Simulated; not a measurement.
Results of a calculation; reference values are marked as such.
Ionisation ladder of bismuth, from Bi XXIII to Bi XLIV. Each ion is in the ground configuration listed by NIST, and IE = E(next ion) - E(this ion). Code: a radial shooting solver on a logarithmic mesh with Libxc functionals. Model: Dirac Kohn-Sham, PBE, spin-unpolarised, spherical densities, finite nucleus; open shells fill j = l - 1/2 first; Fermi nuclear charge, rms radius 5.5211 fm.

[
 {"species": "Bi XXIII", "configuration": "[Kr] 4d10 4f13 5s2", "E (hartree)": "-21381.5155", "IE, Delta-SCF (eV)": "651.03", "<r> HOMO (bohr)": "0.747", "IE, NIST (eV)": "660", "kind": "theory", "error (eV)": "-9.0"},
 {"species": "Bi XXIV", "configuration": "[Kr] 4d10 4f13 5s1", "E (hartree)": "-21357.5906", "IE, Delta-SCF (eV)": "681.52", "<r> HOMO (bohr)": "0.741", "IE, NIST (eV)": "690", "kind": "theory", "error (eV)": "-8.5"},
 {"species": "Bi XXV", "configuration": "[Kr] 4d10 4f13", "E (hartree)": "-21332.5451", "IE, Delta-SCF (eV)": "777.97", "<r> HOMO (bohr)": "0.414", "IE, NIST (eV)": "750", "kind": "theory", "error (eV)": "+28.0"},
 {"species": "Bi XXVI", "configuration": "[Kr] 4d10 4f12", "E (hartree)": "-21303.9551", "IE, Delta-SCF (eV)": "829.42", "<r> HOMO (bohr)": "0.408", "IE, NIST (eV)": "810", "kind": "theory", "error (eV)": "+19.4"},
 {"species": "Bi XXVII", "configuration": "[Kr] 4d10 4f11", "E (hartree)": "-21273.4743", "IE, Delta-SCF (eV)": "882.04", "<r> HOMO (bohr)": "0.402", "IE, NIST (eV)": "870", "kind": "theory", "error (eV)": "+12.0"},
 {"species": "Bi XXVIII", "configuration": "[Kr] 4d10 4f10", "E (hartree)": "-21241.0598", "IE, Delta-SCF (eV)": "935.81", "<r> HOMO (bohr)": "0.397", "IE, NIST (eV)": "930", "kind": "theory", "error (eV)": "+5.8"},
 {"species": "Bi XXIX", "configuration": "[Kr] 4d10 4f9", "E (hartree)": "-21206.6693", "IE, Delta-SCF (eV)": "990.72", "<r> HOMO (bohr)": "0.391", "IE, NIST (eV)": "990", "kind": "theory", "error (eV)": "+0.7"},
 {"species": "Bi XXX", "configuration": "[Kr] 4d10 4f8", "E (hartree)": "-21170.2611", "IE, Delta-SCF (eV)": "1046.7", "<r> HOMO (bohr)": "0.386", "IE, NIST (eV)": "1060", "kind": "theory", "error (eV)": "-13.3"},
 {"species": "Bi XXXI", "configuration": "[Kr] 4d10 4f7", "E (hartree)": "-21131.7941", "IE, Delta-SCF (eV)": "1103.9", "<r> HOMO (bohr)": "0.381", "IE, NIST (eV)": "1120", "kind": "theory", "error (eV)": "-16.1"},
 {"species": "Bi XXXII", "configuration": "[Kr] 4d10 4f6", "E (hartree)": "-21091.2278", "IE, Delta-SCF (eV)": "1169.9", "<r> HOMO (bohr)": "0.373", "IE, NIST (eV)": "1180", "kind": "theory", "error (eV)": "-10.1"},
 {"species": "Bi XXXIII", "configuration": "[Kr] 4d10 4f5", "E (hartree)": "-21048.2341", "IE, Delta-SCF (eV)": "1229.7", "<r> HOMO (bohr)": "0.368", "IE, NIST (eV)": "1250", "kind": "theory", "error (eV)": "-20.3"},
 {"species": "Bi XXXIV", "configuration": "[Kr] 4d10 4f4", "E (hartree)": "-21003.0449", "IE, Delta-SCF (eV)": "1290.5", "<r> HOMO (bohr)": "0.364", "IE, NIST (eV)": "1310", "kind": "theory", "error (eV)": "-19.5"},
 {"species": "Bi XXXV", "configuration": "[Kr] 4d10 4f3", "E (hartree)": "-20955.6205", "IE, Delta-SCF (eV)": "1352.4", "<r> HOMO (bohr)": "0.360", "IE, NIST (eV)": "1380", "kind": "theory", "error (eV)": "-27.6"},
 {"species": "Bi XXXVI", "configuration": "[Kr] 4d10 4f2", "E (hartree)": "-20905.9220", "IE, Delta-SCF (eV)": "1415.3", "<r> HOMO (bohr)": "0.356", "IE, NIST (eV)": "1440", "kind": "theory", "error (eV)": "-24.7"},
 {"species": "Bi XXXVII", "configuration": "[Kr] 4d10 4f1", "E (hartree)": "-20853.9106", "IE, Delta-SCF (eV)": "1479.3", "<r> HOMO (bohr)": "0.352", "IE, NIST (eV)": "1500", "kind": "theory", "error (eV)": "-20.7"},
 {"species": "Bi XXXVIII", "configuration": "[Kr] 4d10", "E (hartree)": "-20799.5483", "IE, Delta-SCF (eV)": "1784.3", "<r> HOMO (bohr)": "0.375", "IE, NIST (eV)": "1784", "kind": "theory", "error (eV)": "+0.3"},
 {"species": "Bi XXXIX", "configuration": "[Kr] 4d9", "E (hartree)": "-20733.9765", "IE, Delta-SCF (eV)": "1845.0", "<r> HOMO (bohr)": "0.373", "IE, NIST (eV)": "1840", "kind": "theory", "error (eV)": "+5.0"},
 {"species": "Bi XL", "configuration": "[Kr] 4d8", "E (hartree)": "-20666.1754", "IE, Delta-SCF (eV)": "1906.2", "<r> HOMO (bohr)": "0.370", "IE, NIST (eV)": "1902", "kind": "theory", "error (eV)": "+4.2"},
 {"species": "Bi XLI", "configuration": "[Kr] 4d7", "E (hartree)": "-20596.1235", "IE, Delta-SCF (eV)": "1968.0", "<r> HOMO (bohr)": "0.368", "IE, NIST (eV)": "1967", "kind": "theory", "error (eV)": "+1.0"},
 {"species": "Bi XLII", "configuration": "[Kr] 4d6", "E (hartree)": "-20523.7997", "IE, Delta-SCF (eV)": "2030.4", "<r> HOMO (bohr)": "0.365", "IE, NIST (eV)": "2029", "kind": "theory", "error (eV)": "+1.4"},
 {"species": "Bi XLIII", "configuration": "[Kr] 4d5", "E (hartree)": "-20449.1830", "IE, Delta-SCF (eV)": "2093.4", "<r> HOMO (bohr)": "0.363", "IE, NIST (eV)": "2090", "kind": "theory", "error (eV)": "+3.4"},
 {"species": "Bi XLIV", "configuration": "[Kr] 4d4", "E (hartree)": "-20372.2530", "IE, Delta-SCF (eV)": "2192.5", "<r> HOMO (bohr)": "0.354", "IE, NIST (eV)": "2190", "kind": "theory", "error (eV)": "+2.5"}
]

Reference values: NIST Atomic Spectra Database (exp. = measured, semi-emp. = semi-empirical, theory = theoretical value adopted there). The ionisation energy per charge of the ion left behind rises most, in proportion, at Bi XXXVIII ([Kr] 4d10), from 39.980 to 46.955 eV. Spin polarisation and multiplet splitting are left out, so open shells lie too high by an amount that depends on their filling.

Beside tabulated values, note that spin-unpolarised runs miss the spin-polarisation part of the exchange energy of open shells.

Cost: 23 timed runs behind this took 0.1 to 0.15 s of wall time each (median 0.13 s), on one thread (processor not recorded).
